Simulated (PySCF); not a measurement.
These 3 structures share the formula C3H12BN. Computed with PBE0-D3(BJ)/def2-SVP geometry optimisation, gas phase in PySCF. One conformer each; no zero-point energy, no entropy. No frequencies were run at this level. Point groups hold within 0.08 Å.

Question: Order them by energy at this level, lowest first, and give relative energies in kcal/mol.
A. `CB(C)(C)<-N` (B(NH3)Me3)
B. `[BH3-:1][NH2+:2][CH2:3][CH2:4][CH3:5]` with B1–N2–C3–C4 178°, N2–C3–C4–C5 63°
C. `[CH3:1][CH:2]([CH3:3])[BH2-:4][NH3+:5]` with C1–C2–B4–N5 59°

Answer: A (0.0), C (16.4), B (23.7).

```csv
SMILES,E (Eh),E rel (kcal/mol),dipole (D),point group,"A, B, C (MHz)"
CB(C)(C)<-N,-200.79715,0.0,4.79,–,"3919, 3918, 3837"
CC(C)[BH2-][NH3+],-200.77099,16.4,5.34,C1,"7145, 3083, 2396"
[BH3-][NH2+]CCC,-200.75946,23.7,6.04,C1,"11521, 2317, 2134"
```

As an exercise, what shares would exp(−E/RT) give at 2000 K from these electronic energies alone (no entropy, no degeneracies)?

RT = 3.974 kcal/mol: CB(C)(C)<-N 98.2 %, CC(C)[BH2-][NH3+] 1.6 %, [BH3-][NH2+]CCC 0.3 %.

Time and hardware: 3 timed runs behind this (PBE0-D3(BJ)/def2-SVP geometry optimisation; inputs of 17 atoms) took 36 to 94 s of wall time each, on one thread of Intel Xeon at 2.5 GHz (where recorded). Some hosts were shared with other jobs.
